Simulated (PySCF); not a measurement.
Compound: C6H4F2.
Atom-mapped SMILES: `[F:1][c:2]1[cH:3][cH:4][cH:5][cH:6][c:7]1[F:8]` (hydrogens: H9 on C3; H10 on C4; H11 on C5; H12 on C6)

Computed geometry: GFN2-xTB, gas phase.

Some entries are withheld. Bonds in one row agree within 0.01 Å.

| coordinate | value |
| --- | --- |
| F1–C2, C7–F8 | ? |
| C2–C3, C6–C7 | ? |
| C3–C4, C5–C6 | 1.384 Å |
| C4–C5 | ? |
| C2–C7 | 1.389 Å |
| C3–H9, C6–H12 | 1.078 Å |
| C4–H10, C5–H11 | 1.079 Å |
| F1–C2–C3 | ? |
| F1–C2–C7 | 120.2° |
| C3–C2–C7 | 120.2° |
| C2–C3–C4 | ? |
| C3–C4–C5 | ? |

Task: Estimate the withheld lengths and angles.

Result: 
- F1–C2, C7–F8 = 1.344 Å, drawn single (aryl fluorine to aromatic C–F carbon); 0.04 Å above the sum of covalent radii, 1.30 Å.
- C2–C3, C6–C7 = 1.383 Å, aromatic (aromatic C–F carbon to aromatic CH carbon); 0.08 Å below the sum of covalent radii, 1.46 Å.
- C4–C5 = 1.385 Å, aromatic (both ends aromatic CH carbon); 0.08 Å below the sum of covalent radii, 1.46 Å.
- F1–C2–C3 = 119.6°, at the aromatic C–F carbon; the outer atoms are 2.357 Å apart.
- C2–C3–C4 = 119.4°, at the aromatic CH carbon, inside a 6-membered ring; the outer atoms are 2.390 Å apart.
- C3–C4–C5 = 120.3°, at the aromatic CH carbon, inside a 6-membered ring; the outer atoms are 2.402 Å apart.

Radii are Cordero's, carbon taken as 0.76, 0.73 or 0.69 Å for four, three, and two or fewer neighbours.

GFN2-xTB frequencies: not computed here.

Timing: the TDDFT CAM-B3LYP/def2-SVPD run behind this (12 atoms in its input) took 53 s (wall time) on one thread (processor not recorded).
